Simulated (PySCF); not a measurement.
The numbers are results of B3LYP-D3(BJ)/def2-TZVP (PySCF 2.14.0), not measurements. Gas-phase values, no solvent. B3LYP has the VWN-RPA correlation part, as in Gaussian. Delta-SCF ions had no search for a lower state. Excitations are Tamm–Dancoff values on a coarser integration grid. The basis has no diffuse functions, so Rydberg states are missing or too high.

Reference species (SMILES): `CC1(C=C1)C` (neutral, multiplicity 1).

| Item | Result |
|---|---|
| T1 excitation (TDA) | 4.23 eV |
| vertical ionisation energy (Delta-SCF) | 9.32 eV |

Changed species: `C#CC(C)C`.

Task: Predict the effect on the T1 excitation (TDA) and vertical ionisation energy (Delta-SCF).

Result: the T1 excitation (TDA) increases by 1.28 eV, to 5.51 eV; the vertical ionisation energy (Delta-SCF) goes up by 0.62 eV, to 9.94 eV.
